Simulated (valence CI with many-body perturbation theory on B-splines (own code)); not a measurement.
# E1 transitions of Ra⁸⁰⁺

Method: configuration interaction combined with many-body perturbation theory (CI+MBPT): six valence electrons over a frozen Dirac-Fock core [He], radial functions for each j: 9 s, 9 p, 8 d, 6 f, 3 g, 1 h, with the one-electron correlation potential Σ1 (screened to all orders), the two-electron term Σ2, the three-electron term Σ3, Breit, model QED; selected single and double excitations, second order for the rest, scaled by the run's own slope (own B-spline code, finite nucleus).

The last digits are not significant, and no measured levels were compared; by estimate large intervals hold to a few tenths of a per cent, small ones and those within an open d or f shell to about a per cent. Among the levels kept, up to 1900 cm⁻¹ of a level comes from second order outside the variational space, and about a tenth of that is noise between levels of different J, which matters for small intervals.

Lines 1 to 50 of 229 in falling wavelength, among levels below 1192.9 Ry, chosen from the strongest by gf and those to the six lowest levels. Wavelengths and rates use the calculated energies. Electric multipoles are in the length gauge with retardation, E1 and E2 with the static RPA response of the core. Weak lines are less certain than strong ones. Lines between different terms over intervals too small for the method are left out, as are lines whose strength nearly cancels. The highest levels of a list are the least certain.

Levels are named by their leading jj configuration (3d3/2^4 stands for four electrons in 3d with j = 3/2), which in mixed levels can hold well under half, so a name can repeat and another be missing. Letters in brackets count levels of one name in rising energy.

```
λ vac (Å)                               Upper                            Lower   A (s⁻¹)  S (a.u.) with core polarisation  S without
    134.0      (2s^2 2p1/2^2 2p3/2 3d3/2) J=1   (2s^2 2p1/2^2 2p3/2 3p3/2) J=0  2.28e+08                         8.12e-04   8.12e-04
    110.8      (2s^2 2p1/2^2 2p3/2 3d3/2) J=2   (2s^2 2p1/2^2 2p3/2 3p3/2) J=2  4.22e+08                         1.41e-03   1.41e-03
    106.4  (2s 2p1/2^2 2p3/2^2 3p1/2) J=1 [a]      (2s 2p1/2^2 2p3/2^2 3s) J=0  3.11e+09                         5.55e-03   5.55e-03
    102.3      (2s^2 2p1/2^2 2p3/2 3d3/2) J=3   (2s^2 2p1/2^2 2p3/2 3p3/2) J=2  1.87e+08                         6.91e-04   6.91e-04
    101.5  (2s^2 2p1/2 2p3/2^2 3p1/2) J=1 [a]  (2s^2 2p1/2 2p3/2^2 3s) J=2 [b]  1.40e+08                         2.16e-04   2.16e-04
    97.88      (2s^2 2p1/2^2 2p3/2 3d3/2) J=1   (2s^2 2p1/2^2 2p3/2 3p3/2) J=2  1.03e+09                         1.42e-03   1.42e-03
    95.56  (2s^2 2p1/2 2p3/2^2 3p1/2) J=2 [a]  (2s^2 2p1/2 2p3/2^2 3s) J=2 [b]  3.54e+08                         7.62e-04   7.62e-04
    93.85      (2s 2p1/2^2 2p3/2^2 3p1/2) J=3  (2s 2p1/2^2 2p3/2^2 3s) J=2 [a]  7.61e+09                         2.17e-02   2.17e-02
    93.60  (2s 2p1/2^2 2p3/2^2 3p1/2) J=2 [a]  (2s 2p1/2^2 2p3/2^2 3s) J=2 [a]  2.95e+09                         5.96e-03   5.96e-03
    87.47  (2s^2 2p1/2 2p3/2^2 3p1/2) J=2 [a]      (2s^2 2p1/2 2p3/2^2 3s) J=3  3.51e+09                         5.79e-03   5.79e-03
    87.21  (2s^2 2p1/2 2p3/2^2 3p1/2) J=1 [a]  (2s^2 2p1/2 2p3/2^2 3s) J=1 [a]  2.85e+09                         2.80e-03   2.80e-03
    85.68      (2s^2 2p1/2 2p3/2^2 3p1/2) J=3  (2s^2 2p1/2 2p3/2^2 3s) J=2 [b]  1.01e+10                         2.18e-02   2.19e-02
    84.17  (2s 2p1/2^2 2p3/2^2 3p1/2) J=1 [b]  (2s 2p1/2^2 2p3/2^2 3s) J=2 [b]  1.61e+10                         1.42e-02   1.42e-02
    83.46  (2s 2p1/2^2 2p3/2^2 3p1/2) J=2 [b]  (2s 2p1/2^2 2p3/2^2 3s) J=2 [b]  9.93e+09                         1.42e-02   1.42e-02
    83.38      (2s^2 2p1/2^2 2p3/2 3d3/2) J=2   (2s^2 2p1/2^2 2p3/2 3p3/2) J=1  1.24e+09                         1.77e-03   1.77e-03
    82.82  (2s^2 2p1/2 2p3/2^2 3p1/2) J=2 [a]  (2s^2 2p1/2 2p3/2^2 3s) J=1 [a]  7.46e+09                         1.05e-02   1.05e-02
    82.76      (2s^2 2p1/2^2 2p3/2 3d3/2) J=2   (2s^2 2p1/2^2 2p3/2 3p3/2) J=3  8.98e+08                         1.26e-03   1.26e-03
    82.29  (2s^2 2p1/2 2p3/2^2 3p1/2) J=1 [b]  (2s^2 2p1/2 2p3/2^2 3s) J=1 [b]  1.38e+10                         1.14e-02   1.14e-02
    81.76      (2s^2 2p1/2^2 2p3/2 3p1/2) J=1      (2s^2 2p1/2^2 2p3/2 3s) J=1  3.75e+09                         3.04e-03   3.04e-03
    81.51      (2s^2 2p1/2^2 2p3/2 3p1/2) J=2      (2s^2 2p1/2^2 2p3/2 3s) J=1  1.08e+10                         1.45e-02   1.45e-02
    80.46  (2s^2 2p1/2 2p3/2^2 3p1/2) J=1 [b]      (2s^2 2p1/2 2p3/2^2 3s) J=0  7.50e+09                         5.78e-03   5.78e-03
    79.12      (2s^2 2p1/2 2p3/2^2 3p1/2) J=3      (2s^2 2p1/2 2p3/2^2 3s) J=3  1.04e+10                         1.78e-02   1.78e-02
    79.07  (2s 2p1/2^2 2p3/2^2 3p1/2) J=1 [b]  (2s 2p1/2^2 2p3/2^2 3s) J=1 [b]  4.09e+09                         2.99e-03   2.99e-03
    78.69  (2s^2 2p1/2 2p3/2^2 3p1/2) J=1 [a]  (2s^2 2p1/2 2p3/2^2 3s) J=2 [a]  1.95e+10                         1.41e-02   1.41e-02
    78.45  (2s 2p1/2^2 2p3/2^2 3p1/2) J=2 [b]  (2s 2p1/2^2 2p3/2^2 3s) J=1 [b]  1.26e+10                         1.50e-02   1.50e-02
    77.94      (2s^2 2p1/2^2 2p3/2 3d3/2) J=3   (2s^2 2p1/2^2 2p3/2 3p3/2) J=3  3.59e+09                         5.87e-03   5.87e-03
    76.01      (2s^2 2p1/2^2 2p3/2 3p1/2) J=1      (2s^2 2p1/2^2 2p3/2 3s) J=2  2.24e+10                         1.46e-02   1.46e-02
    75.86      (2s^2 2p1/2^2 2p3/2 3d3/2) J=1   (2s^2 2p1/2^2 2p3/2 3p3/2) J=1  7.69e+08                         4.97e-04   4.97e-04
    75.80      (2s^2 2p1/2^2 2p3/2 3p1/2) J=2      (2s^2 2p1/2^2 2p3/2 3s) J=2  1.40e+10                         1.50e-02   1.50e-02
    75.10  (2s^2 2p1/2 2p3/2^2 3p1/2) J=2 [a]  (2s^2 2p1/2 2p3/2^2 3s) J=2 [a]  1.11e+10                         1.16e-02   1.16e-02
    74.94  (2s 2p1/2^2 2p3/2^2 3p1/2) J=1 [a]  (2s 2p1/2^2 2p3/2^2 3s) J=1 [a]  1.97e+10                         1.23e-02   1.23e-02
    74.22      (2s 2p1/2^2 2p3/2^2 3p1/2) J=0  (2s 2p1/2^2 2p3/2^2 3s) J=1 [a]  2.95e+10                         5.96e-03   5.96e-03
    72.59      (2s^2 2p1/2^2 2p3/2 3d3/2) J=0   (2s^2 2p1/2^2 2p3/2 3p3/2) J=1  4.97e+09                         9.39e-04   9.39e-04
    72.27      (2s 2p1/2^2 2p3/2^2 3p1/2) J=3      (2s 2p1/2^2 2p3/2^2 3s) J=3  1.49e+10                         1.95e-02   1.95e-02
    72.12  (2s 2p1/2^2 2p3/2^2 3p1/2) J=2 [a]      (2s 2p1/2^2 2p3/2^2 3s) J=3  2.54e+10                         2.35e-02   2.35e-02
    68.86      (2s^2 2p1/2 2p3/2^2 3p1/2) J=3  (2s^2 2p1/2 2p3/2^2 3s) J=2 [a]  3.55e+08                         4.00e-04   4.00e-04
    61.00  (2s^2 2p1/2 2p3/2^2 3p1/2) J=2 [b]  (2s^2 2p1/2 2p3/2^2 3s) J=2 [b]  1.11e+10                         6.23e-03   6.23e-03
    57.60  (2s^2 2p1/2 2p3/2^2 3p1/2) J=2 [b]      (2s^2 2p1/2 2p3/2^2 3s) J=3  3.78e+10                         1.78e-02   1.78e-02
    57.20      (2s^2 2p1/2 2p3/2^2 3p1/2) J=0  (2s^2 2p1/2 2p3/2^2 3s) J=1 [b]  6.86e+10                         6.34e-03   6.34e-03
    55.55  (2s^2 2p1/2 2p3/2^2 3p1/2) J=2 [b]  (2s^2 2p1/2 2p3/2^2 3s) J=1 [a]  1.04e+10                         4.38e-03   4.38e-03
    51.97  (2s^2 2p1/2 2p3/2^2 3p1/2) J=2 [b]  (2s^2 2p1/2 2p3/2^2 3s) J=2 [a]  9.28e+09                         3.21e-03   3.21e-03
    46.07  (2s 2p1/2^2 2p3/2^2 3p1/2) J=1 [b]  (2s 2p1/2^2 2p3/2^2 3s) J=2 [a]  4.12e+09                         5.97e-04   5.97e-04
    45.86  (2s 2p1/2^2 2p3/2^2 3p1/2) J=2 [b]  (2s 2p1/2^2 2p3/2^2 3s) J=2 [a]  2.50e+09                         5.94e-04   5.94e-04
    36.22      (2s^2 2p1/2^2 2p3/2 3d5/2) J=2   (2s^2 2p1/2^2 2p3/2 3p3/2) J=2  8.79e+10                         1.03e-02   1.03e-02
    36.04      (2s^2 2p1/2^2 2p3/2 3d5/2) J=1   (2s^2 2p1/2^2 2p3/2 3p3/2) J=0  1.27e+11                         8.83e-03   8.83e-03
    34.39      (2s^2 2p1/2^2 2p3/2 3d5/2) J=3   (2s^2 2p1/2^2 2p3/2 3p3/2) J=2  2.37e+11                         3.33e-02   3.33e-02
    33.93      (2s^2 2p1/2^2 2p3/2 3d5/2) J=4   (2s^2 2p1/2^2 2p3/2 3p3/2) J=3  3.01e+11                         5.22e-02   5.22e-02
    32.79      (2s^2 2p1/2^2 2p3/2 3d5/2) J=1   (2s^2 2p1/2^2 2p3/2 3p3/2) J=2  1.57e+10                         8.19e-04   8.19e-04
    32.71      (2s^2 2p1/2^2 2p3/2 3d5/2) J=2   (2s^2 2p1/2^2 2p3/2 3p3/2) J=1  2.08e+11                         1.80e-02   1.80e-02
    32.61      (2s^2 2p1/2^2 2p3/2 3d5/2) J=2   (2s^2 2p1/2^2 2p3/2 3p3/2) J=3  8.49e+09                         7.26e-04   7.26e-04
```

Cost: the calculation behind this took 4.8 min of wall time on one thread of Intel Xeon at 2.3 GHz. The host was shared with other jobs, which can slow a run.
